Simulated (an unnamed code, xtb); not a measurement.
One start, two levels: ClH5O2Si2 (intended: SMILES O[SiH2]O[SiH2]Cl), torsions set: O1-Si2-O3-Si4 = 120 deg, Si2-O3-Si4-Cl5 = 120 deg, H6-O1-Si2-O3 = -120 deg.

```xyz
10

O     -1.8173    -0.8079     1.5002
Si    -0.1963    -0.4267     1.0786
O      0.1712    -1.0589    -0.4804
Si     0.5970     0.2886    -1.4631
Cl     2.5542     0.0363    -2.1610
H     -2.2563     0.0698     1.6331
H      0.0158     1.0304     1.1309
H      0.7047    -1.0459     2.0615
H      0.5336     1.5327    -0.6788
H     -0.3067     0.3815    -2.6209
```
Charge 0, spin multiplicity 1.

With GFN2-xTB in xtb the first stationary point (very flat minimum (lowest mode 14 cm⁻¹; its symmetry is not resolved)) lies 31.2 kcal/mol below the start; the intended bonds are there; point group C1.

What does PBE0/def2-TZVP, restricted as run in the unnamed code give from the same start?

The same connectivity: the first stationary point (minimum) lies 20.2 kcal/mol below the start; the intended bonds are there; point group C1.
Bond lengths (Å): O1–Si2 1.637, O1–H6 0.958, Si2–O3 1.638, Si2–H7 1.482, Si2–H8 1.476, O3–Si4 1.621, Si4–Cl5 2.052, Si4–H9 1.477, Si4–H10 1.479; angles (°): Si2–O1–H6 118.6, O1–Si2–O3 112.1, O1–Si2–H7 110.9, O1–Si2–H8 105.7, O3–Si2–H7 105.6, O3–Si2–H8 109.7, H7–Si2–H8 113.0, Si2–O3–Si4 148.9, O3–Si4–Cl5 110.7, O3–Si4–H9 108.7, O3–Si4–H10 110.3, Cl5–Si4–H9 107.7, Cl5–Si4–H10 107.4, H9–Si4–H10 112.0. PBE0: Another start of this set ends 0.32 kcal/mol lower at this level (same bonds; that end against this one: another conformation, O–Si–O–Si torsions 37° against 65°; C1). Bonds are judged by distance (1.2 times the sum of covalent radii, 1.32 for bridging hydrogen, 1.5 where pieces are held stiffly; atoms across a flat four-ring of two O, N, S or halogen bridges, and doubly bridged s-block atoms, are not joined).
